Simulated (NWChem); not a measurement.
```
               SMILES         formula  geometry optimised at
-  ------------------  --------------  ---------------------
A  N#C[C@@H](F)[SiH3]        C2H4FNSi          PBE0/def2-SVP
B       [SiH3]B(Cl)Cl        BSiH3Cl2          PBE0/def2-SVP
C          C[O][AlH2]          CH5AlO          PBE0/def2-SVP
D         [Cl][Pb][I]  PbICl, singlet    PBE-D3(BJ)/def2-SVP
```

### Question
Rank by dipole moment, lowest first, as NWChem gives it at TPSSh/def2-SVP; def2 core potentials past Kr. Flexible species stand in one conformer each, which need not be the lowest.

### Answer
B (0.21 D), C (1.02 D), A (3.32 D), D (4.26 D)
